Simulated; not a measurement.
Neutral francium, configuration [Rn] 7s1 (the NIST ground configuration). Method: Dirac Kohn-Sham, BLYP, spin-unpolarised, spherical densities, finite nucleus; Fermi nuclear charge, rms radius 5.6951 fm; computed with a radial shooting solver on a logarithmic mesh with Libxc functionals.

Normalised radial functions P(r) = r R(r) (large component), r in bohr:

| r | 6p3/2 | 7s1/2 | 7p1/2 |
|---|---|---|---|
| 0.0009642 | 0.0007 | 0.0135 | 0.0013 |
| 0.00136 | 0.0014 | 0.0169 | 0.0018 |
| 0.001903 | 0.0026 | 0.0206 | 0.0026 |
| 0.002685 | 0.0048 | 0.0246 | 0.0037 |
| 0.003787 | 0.0088 | 0.0282 | 0.0054 |
| 0.005299 | 0.0156 | 0.0302 | 0.0078 |
| 0.007475 | 0.0270 | 0.0290 | 0.0114 |
| 0.01054 | 0.0451 | 0.0222 | 0.0162 |
| 0.01475 | 0.0699 | 0.0081 | 0.0219 |
| 0.02081 | 0.0998 | -0.0135 | 0.0272 |
| 0.02936 | 0.1225 | -0.0364 | 0.0286 |
| 0.04108 | 0.1143 | -0.0458 | 0.0207 |
| 0.05795 | 0.0466 | -0.0244 | -0.0007 |
| 0.08174 | -0.0771 | 0.0276 | -0.0290 |
| 0.1144 | -0.1697 | 0.0646 | -0.0395 |
| 0.1613 | -0.0979 | 0.0253 | -0.0076 |
| 0.2276 | 0.1371 | -0.0688 | 0.0462 |
| 0.3185 | 0.2394 | -0.0740 | 0.0461 |
| 0.4492 | -0.0248 | 0.0597 | -0.0328 |
| 0.6337 | -0.3550 | 0.1303 | -0.0859 |
| 0.8867 | -0.2283 | -0.0181 | -0.0145 |
| 1.251 | 0.3160 | -0.2034 | 0.1139 |
| 1.764 | 0.7191 | -0.1430 | 0.1399 |
| 2.469 | 0.6797 | 0.1376 | 0.0163 |
| 3.483 | 0.3840 | 0.4076 | -0.1825 |
| 4.912 | 0.1329 | 0.4746 | -0.3404 |
| 6.874 | 0.0269 | 0.3476 | -0.3803 |
| 9.697 | 0.0024 | 0.1582 | -0.2923 |
| 13.68 | 0.0001 | 0.0408 | -0.1511 |
| 19.14 | 0.0000 | 0.0054 | -0.0507 |
| 27 | 0.0000 | 0.0003 | -0.0094 |

6p3/2: eigenvalue -10.776 eV, 4 radial nodes at r = 0.0667, 0.188, 0.440, 1.04 bohr, <r> = 2.36 bohr, 90 % of the charge inside 3.49 bohr. 7s1/2: eigenvalue -2.114 eV, 6 radial nodes at r = 0.0170, 0.0691, 0.177, 0.393, 0.862, 2.13 bohr, <r> = 5.48 bohr, 90 % of the charge inside 8.18 bohr. 7p1/2 (empty): eigenvalue -0.684 eV, 5 radial nodes at r = 0.0574, 0.169, 0.398, 0.921, 2.55 bohr, <r> = 8.01 bohr, 90 % of the charge inside 12.3 bohr.

Run time: the calculation behind this took 0.22 s (wall time) on one thread (processor not recorded).
